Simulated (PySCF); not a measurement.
Cu(IH)Cl, C3H4ClCuN2 (singlet state).
Cartesian coordinates in Å at the PBE0-D3(BJ)/def2-SVP level; atoms count from 1:
```xyz
11
C3H4ClCuN2 angstrom
Cu    -0.004   -0.019   -2.534
C      0.014   -0.018   -0.649
N     -0.806    0.651    0.195
C     -0.509    0.424    1.521
C      0.547   -0.431    1.525
N      0.837   -0.676    0.200
H     -1.546    1.253   -0.140
H     -1.060    0.875    2.341
H      1.102   -0.872    2.347
H      1.579   -1.280   -0.130
Cl    -0.057    0.007   -4.643
```

Level of theory: PySCF 2.14.0, density-fitted response routines, TDDFT CAM-B3LYP/def2-SVPD, vertical, gas phase, core orbitals frozen in the response.

Transition dipole moments from the ground state, in atomic units and in the frame of the coordinates above (overall signs are arbitrary), for the states with f of 0.002 or more among the lowest 9:

```
state  E (eV)      μx      μy      μz
   S1   4.743  -0.295  -0.366   0.003
   S3   5.060  -0.004  -0.005  -1.100
   S5   5.352   0.093   0.115  -0.001
   S6   5.520  -0.184  -0.229   0.001
   S7   5.543   0.151   0.186  -0.002
   S8   5.631  -0.113   0.091  -0.047
   S9   5.714   0.598  -0.483  -0.016
```

Task: Work out the oscillator strengths.

Result: f = (2/3) ΔE |μ|² with ΔE in hartree (27.2114 eV).

```json
{"state": "S1", "|μ|² (au)": "0.221", "|μ| (D)": "1.19", "f": "0.026"}
{"state": "S3", "|μ|² (au)": "1.209", "|μ| (D)": "2.79", "f": "0.150"}
{"state": "S5", "|μ|² (au)": "0.022", "|μ| (D)": "0.38", "f": "0.003"}
{"state": "S6", "|μ|² (au)": "0.086", "|μ| (D)": "0.75", "f": "0.012"}
{"state": "S7", "|μ|² (au)": "0.058", "|μ| (D)": "0.61", "f": "0.008"}
{"state": "S8", "|μ|² (au)": "0.023", "|μ| (D)": "0.39", "f": "0.003"}
{"state": "S9", "|μ|² (au)": "0.591", "|μ| (D)": "1.95", "f": "0.083"}
```

Task: All atoms lie in one plane. Which transitions are polarised in it and which across it?

Result: In the plane: S3, S8 and S9. Perpendicular: S1, S5, S6 and S7. States polarised in the plane are symmetric under reflection in it, those polarised across it antisymmetric.

Task: What angle do the transition dipoles of S1 and S9 make?

Result: |cos θ| = |μa·μb| / (|μa| |μb|) = 0.00, so θ ≈ 90° (taken between 0 and 90°, since the signs are arbitrary).

Task: How is the summed strength of these states shared among x, y and z?

Result: (2/3) Σ ΔE μα² gives 0.071 for x, 0.063 for y and 0.150 for z, 0.284 in all.

Task: What peak molar absorption coefficient would the strongest computed level give as a lone Gaussian band 0.5 eV wide at half height?

Result: ε(max) = 2.175×10⁸ f / FWHM, with the width in cm⁻¹. S3: 2.175×10⁸ × 0.1499 / 4033 ≈ 8100 L mol⁻¹ cm⁻¹.

The TDDFT CAM-B3LYP/def2-SVPD run behind this (11 atoms in its input) took 67 s on one thread of Arm Neoverse V1, with a peak memory of 0.95 GiB. The host was shared with other jobs.
